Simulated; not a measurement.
Geometry optimisation, DFT PBEsol, scalar-relativistic, plane waves, PAW.

Input:

```yaml
accuracy: low
crystal:
  lattice:
    - [7.67918, 0.0, 0.0]
    - [0.0, 7.67918, 0.0]
    - [0.0, 0.0, 21.219735]
  atoms:
    - { symbol: H, position: [0.409392, 0.0, 0.0471259] }
    - { symbol: H, position: [0.090608, 0.0, 0.0471259] }
    - { symbol: H, position: [0.909392, 0.0, 0.0471259] }
    - { symbol: H, position: [0.590608, 0.0, 0.0471259] }
    - { symbol: H, position: [0.409392, 0.5, 0.0471259] }
    - { symbol: H, position: [0.090608, 0.5, 0.0471259] }
    - { symbol: H, position: [0.909392, 0.5, 0.0471259] }
    - { symbol: H, position: [0.590608, 0.5, 0.0471259] }
    - { symbol: Si, position: [0.25, 0.0, 0.0879134] }
    - { symbol: Si, position: [0.75, 0.0, 0.0879134] }
    - { symbol: Si, position: [0.25, 0.5, 0.0879134] }
    - { symbol: Si, position: [0.75, 0.5, 0.0879134] }
    - { symbol: Si, position: [0.25, 0.25, 0.1518869] }
    - { symbol: Si, position: [0.75, 0.25, 0.1518869] }
    - { symbol: Si, position: [0.25, 0.75, 0.1518869] }
    - { symbol: Si, position: [0.75, 0.75, 0.1518869] }
    - { symbol: Si, position: [0.0, 0.25, 0.2158604] }
    - { symbol: Si, position: [0.5, 0.25, 0.2158604] }
    - { symbol: Si, position: [0.0, 0.75, 0.2158604] }
    - { symbol: Si, position: [0.5, 0.75, 0.2158604] }
    - { symbol: Si, position: [0.0, 0.0, 0.2798338] }
    - { symbol: Si, position: [0.5, 0.0, 0.2798338] }
    - { symbol: Si, position: [0.0, 0.5, 0.2798338] }
    - { symbol: Si, position: [0.5, 0.5, 0.2798338] }
    - { symbol: Si, position: [0.25, 0.0969069, 0.3390947] }
    - { symbol: Si, position: [0.75, 0.0969069, 0.3390947] }
    - { symbol: Si, position: [0.25, 0.4030931, 0.3390947] }
    - { symbol: Si, position: [0.75, 0.4030931, 0.3390947] }
    - { symbol: Cl, position: [0.75, -0.0012422, 0.4344887] }
    - { symbol: Cl, position: [0.25, 0.5012422, 0.4344887] }
    - { symbol: Cl, position: [0.75, 0.5012422, 0.4344887] }
    - { symbol: Br, position: [0.7560296, 0.9989577, 0.5414646] }
basis:
  ecutwfc: 420.0
kpoints:
  mp_grid: { grid: [1, 1, 1] }
hamiltonian:
  xc: pbesol
  pseudopotentials: { kind: paw, paw: { folder: soft_1 } }
scf:
  occupations: { method: fermi_dirac, width: 0.02 }
  lower_state_search: "off"
relax:
  f_tol: 0.08
  max_steps: 25
  adjacent_minimum: "off"
  constraints: [{ sites: [0, 1, 2, 3, 4, 5, 6, 7, 8, 9, 10, 11] }]
```

Launched with:

```bash
$ dft run input.yaml --threads 1 --pin off --max-ram 3072MiB --backend cpu --events-out ev --progress --plain --runs-dir out
```

Question: Where does it end, and by what steps?

Answer: The run converged. The threshold is loose, so the end isn't yet a minimum. The force dipped under the threshold on the way, but the program's further checks kept it going. Limits of this set-up: coarse k mesh, slab without dipole correction, open-shell adsorbate without spin, PAW files made for another functional, low accuracy level. After 20 steps the energy has fallen by 1.604 eV; Br32 moved furthest, 1.63 Å. Parted: Cl29–Br32 (2.27 → 2.82 Å). Joined: Si17–Si25 (3.45 → 2.51 Å).

```json
{"step": "0", "energy less start (eV)": "0.0000", "largest force component (eV/Å)": "1.912", "accepted": "yes"}
{"step": "1", "energy less start (eV)": "-0.9709", "largest force component (eV/Å)": "1.202", "accepted": "yes"}
{"step": "2", "energy less start (eV)": "-1.2351", "largest force component (eV/Å)": "0.733", "accepted": "yes"}
{"step": "3", "energy less start (eV)": "-1.3264", "largest force component (eV/Å)": "0.305", "accepted": "yes"}
{"step": "4", "energy less start (eV)": "-1.3565", "largest force component (eV/Å)": "0.147", "accepted": "yes"}
{"step": "5", "energy less start (eV)": "-1.3856", "largest force component (eV/Å)": "0.212", "accepted": "yes"}
{"step": "6", "energy less start (eV)": "-1.4171", "largest force component (eV/Å)": "0.167", "accepted": "yes"}
{"step": "7", "energy less start (eV)": "-1.4480", "largest force component (eV/Å)": "0.350", "accepted": "yes"}
{"step": "8", "energy less start (eV)": "-1.4642", "largest force component (eV/Å)": "0.421", "accepted": "yes"}
{"step": "9", "energy less start (eV)": "-1.5013", "largest force component (eV/Å)": "0.213", "accepted": "yes"}
{"step": "10", "energy less start (eV)": "-1.5131", "largest force component (eV/Å)": "0.189", "accepted": "yes"}
{"step": "11", "energy less start (eV)": "-1.5302", "largest force component (eV/Å)": "0.175", "accepted": "yes"}
{"step": "12", "energy less start (eV)": "-1.5427", "largest force component (eV/Å)": "0.135", "accepted": "yes"}
{"step": "13", "energy less start (eV)": "-1.5532", "largest force component (eV/Å)": "0.073", "accepted": "yes"}
{"step": "14", "energy less start (eV)": "-1.5532", "largest force component (eV/Å)": "0.073", "accepted": "yes"}
{"step": "15", "energy less start (eV)": "-1.5630", "largest force component (eV/Å)": "0.057", "accepted": "yes"}
{"step": "16", "energy less start (eV)": "-1.5730", "largest force component (eV/Å)": "0.109", "accepted": "yes"}
{"step": "17", "energy less start (eV)": "-1.5842", "largest force component (eV/Å)": "0.108", "accepted": "yes"}
{"step": "18", "energy less start (eV)": "-1.5955", "largest force component (eV/Å)": "0.084", "accepted": "yes"}
{"step": "19", "energy less start (eV)": "-1.6036", "largest force component (eV/Å)": "0.038", "accepted": "yes"}
{"step": "20", "energy less start (eV)": "-1.6036", "largest force component (eV/Å)": "0.061", "accepted": "yes"}
```

```xyz
32
Lattice="7.6792 0.0000 0.0000 0.0000 7.6792 0.0000 0.0000 0.0000 21.2197" Properties=species:S:1:pos:R:3
H 3.144 0.000 1.000
H 0.696 0.000 1.000
H 6.983 0.000 1.000
H 4.535 0.000 1.000
H 3.144 3.840 1.000
H 0.696 3.840 1.000
H 6.983 3.840 1.000
H 4.535 3.840 1.000
Si 1.920 0.000 1.865
Si 5.759 0.000 1.865
Si 1.920 3.840 1.865
Si 5.759 3.840 1.865
Si 2.145 1.932 3.102
Si 5.981 1.903 3.137
Si 1.834 5.767 3.239
Si 5.678 5.752 3.196
Si 0.239 2.008 4.443
Si 4.052 1.955 4.395
Si -0.118 5.782 4.573
Si 3.757 5.749 4.551
Si -0.430 0.077 5.779
Si 3.643 0.074 5.697
Si -0.146 3.836 5.855
Si 3.769 3.794 5.801
Si 1.608 0.894 6.234
Si 5.431 0.768 7.082
Si 1.810 3.154 6.883
Si 5.632 3.173 7.039
Cl 5.651 -0.135 8.948
Cl 2.079 3.207 8.916
Cl 5.847 3.988 8.913
Br 5.856 6.048 11.334
```

Whether the end is a true minimum wasn't checked by a vibrational analysis.

Run time: 3.4 min on 1 thread of Arm Neoverse V1 (shared host), peak memory 0.84 GiB.
